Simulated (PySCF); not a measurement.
# Radial density of Rn⁺ (radon, charge +1)

UHF, [Xe] 4f14 5d10 6s2 6p5, 2P determinant. Computed with PySCF 2.14 in cc-pVTZ-PP with ECP60MDF (5s4p3d1f, 39 functions), with a scalar-relativistic core potential. This is the valence pseudo-density: the core potential removes the inner electrons and smooths the orbitals near the nucleus.

```
r (bohr)  4πr²ρ (e/bohr)  4πr²(ρα − ρβ)
 0.00274       1.443e-05         0.0000
 0.00461       3.947e-05         0.0000
 0.00776       0.0001019         0.0000
  0.0131       0.0002295         0.0000
  0.0220       0.0004089         0.0000
  0.0369       0.0005967         0.0000
  0.0621       0.0007150         0.0000
   0.104        0.001972         0.0000
   0.176         0.01749         0.0002
   0.296          0.3282         0.0028
   0.497           7.478         0.0620
   0.836           25.35         0.0469
    1.41           9.464         0.2592
    2.37           3.511         0.5246
    3.98          0.3805         0.0610
    6.69        0.007506         0.0013
```

Energies and moments cover only the electrons outside the core potential. Spin-orbit coupling, absent here, splits the open shell strongly.

Run time: the PySCF run behind this took 0.13 s on one thread of Arm Neoverse V2. The host was shared, so the time is rough. Work shared with other runs, such as the integrals, isn't counted.
